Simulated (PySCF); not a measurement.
CBr₃, charge +1, singlet, at a GFN2-xTB geometry (a state made from the parent by changing its charge); PySCF with DF-PBE/pcseg-1.

PySCF was given this input:
```python
from pyscf import gto, scf, dft

mol = gto.M(
    atom='''
Br   -0.89420503    1.58532861    0.04894498
C     0.00008981   -0.00042773    0.01522418
Br   -0.92646503   -1.56696295   -0.03942971
Br    1.82065466   -0.01829233   -0.01212513
''',
    basis='pcseg-1',
    charge=1,
    verbose=4,
)

mf = dft.RKS(mol)
mf.xc = 'pbe'
mf = mf.density_fit(auxbasis='def2-universal-jkfit')
mf.kernel()
mf.analyze()
```

### Question
Write the output that PySCF gives for this input, abridged.

### Answer

```
PySCF version 2.14.0

[INPUT] verbose = 4
[INPUT] num. atoms = 4
[INPUT] num. electrons = 110
[INPUT] charge = 1
[INPUT] spin (= nelec alpha-beta = 2S) = 0
[INPUT] symmetry False subgroup None
[INPUT] Mole.unit = angstrom
[INPUT] Symbol           X                Y                Z      unit          X                Y                Z       unit  Magmom
[INPUT]  1 Br    -0.894205030000   1.585328610000   0.048944980000 AA   -1.689802605908   2.995836890337   0.092492607372 Bohr   0.0
[INPUT]  2 C      0.000089810000  -0.000427730000   0.015224180000 AA    0.000169716303  -0.000808292555   0.028769530671 Bohr   0.0
[INPUT]  3 Br    -0.926465030000  -1.566962950000  -0.039429710000 AA   -1.750765170687  -2.961130822841  -0.074511353071 Bohr   0.0
[INPUT]  4 Br     1.820654660000  -0.018292330000  -0.012125130000 AA    3.440538674813  -0.034567493880  -0.022913174925 Bohr   0.0

nuclear repulsion = 799.740473528822
number of shells = 12
number of NR pGTOs = 271
number of NR cGTOs = 95
basis = pcseg-1
ecp = {}

******** <class 'pyscf.df.df_jk.DFRKS'> ********
method = DFRKS
initial guess = minao
damping factor = 0
level_shift factor = 0
DIIS = <class 'pyscf.scf.diis.CDIIS'>
diis_start_cycle = 1
diis_space = 8
diis_damp = 0
SCF conv_tol = 1e-09
SCF conv_tol_grad = None
SCF max_cycles = 50
direct_scf = False
XC library pyscf.dft.libxc version 7.1.2
    S. Lehtola, C. Steigemann, M. J. T. Oliveira, and M. A. L. Marques,  SoftwareX 7, 1–5 (2018)
XC functionals = pbe
    J. P. Perdew, K. Burke, and M. Ernzerhof,  Phys. Rev. Lett. 77, 3865 (1996)
    J. P. Perdew, K. Burke, and M. Ernzerhof,  Phys. Rev. Lett. 78, 1396 (1997)
    J. P. Perdew, K. Burke, and M. Ernzerhof,  Phys. Rev. Lett. 77, 3865 (1996)
    J. P. Perdew, K. Burke, and M. Ernzerhof,  Phys. Rev. Lett. 78, 1396 (1997)
radial grids:
    Treutler-Ahlrichs [JCP 102, 346 (1995); DOI:10.1063/1.469408] (M4) radial grids

becke partition: Becke, JCP 88, 2547 (1988); DOI:10.1063/1.454033
pruning grids: <function nwchem_prune>
grids dens level: 3
symmetrized grids: False
atomic radii adjust function: <function treutler_atomic_radii_adjust>
small_rho_cutoff = 0
Set gradient conv threshold to 3.16228e-05
Initial guess from minao.
tot grids = 75392
init E= -7755.67840953653
  HOMO = -0.277740234589398  LUMO = -0.15429396771185  gap/eV = 3.35914
cycle= 1 E= -7758.0685213088  delta_E= -2.39  |g|= 0.512  |ddm|= 2.86
  HOMO = -0.503234393717382  LUMO = -0.47329852727331  gap/eV = 0.81460
cycle= 2 E= -7757.49156391393  delta_E= 0.577  |g|= 1.62  |ddm|= 1.88
  HOMO = -0.486684946567397  LUMO = -0.398706011659439  gap/eV = 2.39403
cycle= 3 E= -7758.14192135674  delta_E= -0.65  |g|= 0.0942  |ddm|=  1.3
  HOMO = -0.470192156769508  LUMO = -0.384427425258147  gap/eV = 2.33378
cycle= 4 E= -7758.14381702706  delta_E= -0.0019  |g|= 0.0317  |ddm|= 0.197
  HOMO = -0.471764199531087  LUMO = -0.384013340403431  gap/eV = 2.38782
cycle= 5 E= -7758.14406676214  delta_E= -0.00025  |g|= 0.00305  |ddm|= 0.0333
  HOMO = -0.47171334174568  LUMO = -0.383950284460319  gap/eV = 2.38815
cycle= 6 E= -7758.1440695704  delta_E= -2.81e-06  |g|= 0.000386  |ddm|= 0.00361
  HOMO = -0.471715665894942  LUMO = -0.383930039270904  gap/eV = 2.38877
cycle= 7 E= -7758.1440696079  delta_E= -3.75e-08  |g|= 9.37e-05  |ddm|= 0.000395
  HOMO = -0.471716527997383  LUMO = -0.383928752004843  gap/eV = 2.38883
cycle= 8 E= -7758.14406961053  delta_E= -2.63e-09  |g|= 2.5e-05  |ddm|= 0.000112
  HOMO = -0.471716886418647  LUMO = -0.38392779492947  gap/eV = 2.38886
cycle= 9 E= -7758.14406961067  delta_E= -1.46e-10  |g|= 1.07e-06  |ddm|= 2.87e-05
  HOMO = -0.471716741770032  LUMO = -0.383927658070243  gap/eV = 2.38886
Extra cycle  E= -7758.14406961062  delta_E= 5.46e-11  |g|= 2.54e-06  |ddm|= 6.62e-06
converged SCF energy = -7758.14406961062
**** SCF Summaries ****
Total Energy =                       -7758.144069610617407
Nuclear Repulsion Energy =             799.740473528822463
One-electron Energy =               -12366.284864332325014
Two-electron Energy =                 3808.400321192885713
Two-electron Coulomb Energy =         4086.232279292200474
DFT Exchange-Correlation Energy =     -277.831958099314932
HOMO-LUMO gap [eV] =                     2.388862644897042
**** MO energy ****
MO #1   energy= -481.146713519572  occ= 2
MO #2   energy= -481.146712944534  occ= 2
MO #3   energy= -481.146675487035  occ= 2
MO #4   energy= -62.000836670953   occ= 2
MO #5   energy= -62.000836052999   occ= 2
MO #6   energy= -62.000835609652   occ= 2
MO #7   energy= -55.9514616111485  occ= 2
MO #8   energy= -55.9514610912752  occ= 2
MO #9   energy= -55.9514564462921  occ= 2
MO #10  energy= -55.9481879210412  occ= 2
MO #11  energy= -55.9481872682905  occ= 2
MO #12  energy= -55.9481868438736  occ= 2
MO #13  energy= -55.9463991620428  occ= 2
MO #14  energy= -55.9463949328853  occ= 2
MO #15  energy= -55.94639440743    occ= 2
MO #16  energy= -10.2923203975928  occ= 2
MO #17  energy= -8.65551850585728  occ= 2
MO #18  energy= -8.65551780964268  occ= 2
MO #19  energy= -8.65551734051939  occ= 2
MO #20  energy= -6.56033461557058  occ= 2
MO #21  energy= -6.56033413434531  occ= 2
MO #22  energy= -6.56033392266929  occ= 2
MO #23  energy= -6.548010743543    occ= 2
MO #24  energy= -6.54801018086447  occ= 2
MO #25  energy= -6.54800942995478  occ= 2
MO #26  energy= -6.54242744081715  occ= 2
MO #27  energy= -6.54242652872092  occ= 2
MO #28  energy= -6.54242626299786  occ= 2
MO #29  energy= -2.76420535176448  occ= 2
MO #30  energy= -2.76415949571787  occ= 2
MO #31  energy= -2.76415746465421  occ= 2
MO #32  energy= -2.76167135918684  occ= 2
MO #33  energy= -2.76165008497618  occ= 2
MO #34  energy= -2.76164666008546  occ= 2
MO #35  energy= -2.75773168882308  occ= 2
MO #36  energy= -2.75772893571002  occ= 2
MO #37  energy= -2.75765763911515  occ= 2
MO #38  energy= -2.74843335387754  occ= 2
MO #39  energy= -2.74843262455643  occ= 2
MO #40  energy= -2.74842944389499  occ= 2
MO #41  energy= -2.74807891080586  occ= 2
MO #42  energy= -2.74807211791024  occ= 2
MO #43  energy= -2.7480712275438   occ= 2
MO #44  energy= -1.07173517606707  occ= 2
MO #45  energy= -0.974246562303479 occ= 2
MO #46  energy= -0.974246009404758 occ= 2
MO #47  energy= -0.771547415482206 occ= 2
MO #48  energy= -0.655429591828562 occ= 2
MO #49  energy= -0.65542920744702  occ= 2
MO #50  energy= -0.601566217780169 occ= 2
MO #51  energy= -0.509942678457814 occ= 2
MO #52  energy= -0.509942140741636 occ= 2
MO #53  energy= -0.504584765830532 occ= 2
MO #54  energy= -0.504584379170656 occ= 2
MO #55  energy= -0.471716741770032 occ= 2
MO #56  energy= -0.383927658070243 occ= 0
MO #57  energy= -0.309255989933683 occ= 0
MO #58  energy= -0.220233663361681 occ= 0
MO #59  energy= -0.220233456954877 occ= 0
MO #60  energy= 0.0364180652070902 occ= 0
MO #61  energy= 0.045051158509235  occ= 0
MO #62  energy= 0.0450513756797747 occ= 0
MO #63  energy= 0.127480296928655  occ= 0
 ** Mulliken pop on meta-lowdin orthogonal AOs  **
 ** Mulliken pop  **
 ** Mulliken atomic charges  **
charge of    0Br =      0.35122
charge of    1C =     -0.05368
charge of    2Br =      0.35123
charge of    3Br =      0.35123

WARN: System has nonzero charge 1; the dipole moment is origin-dependent.
Location of origin: [0. 0. 0.]

Dipole moment(X, Y, Z, Debye): -0.00010,  0.00043, -0.01658
```
